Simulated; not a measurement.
Results of the Gaussian-basis code of the program.

A structure relaxed at PBE0-D4/def2-TZVP, charge 0, multiplicity 1:

```xyz
10

B    -0.310    0.887    1.225
Si   -0.651   -0.769    0.126
C     0.667   -0.215   -1.151
Cl    1.474    1.031   -0.096
H    -0.886    1.891    0.917
H     0.170    0.837    2.319
H    -0.221   -2.080    0.688
H    -1.964   -0.987   -0.547
H     0.284    0.324   -2.016
H     1.436   -0.919   -1.463
```

(1) Give its formula and SMILES.

(2) Summarise the bond lengths by kind.

Answers

(1) CH6BClSi, `B[SiH2]CCl`.

(2) 1 × B–Si 2.017 Å; 2 × B–H 1.196 to 1.198 Å; 1 × C–Si 1.917 Å; 2 × H–Si 1.490 to 1.491 Å; 1 × C–Cl 1.821 Å; 2 × C–H 1.088 to 1.089 Å.

Wall times of runs on this molecule (10 atoms): PBE0-D4/def2-TZVP relaxation, 49 s; PBE0-D4/def2-TZVP vibrational analysis, 2.9 min. They ran on 2 threads of Arm Neoverse V2. The hosts were shared, and the program was a development build.
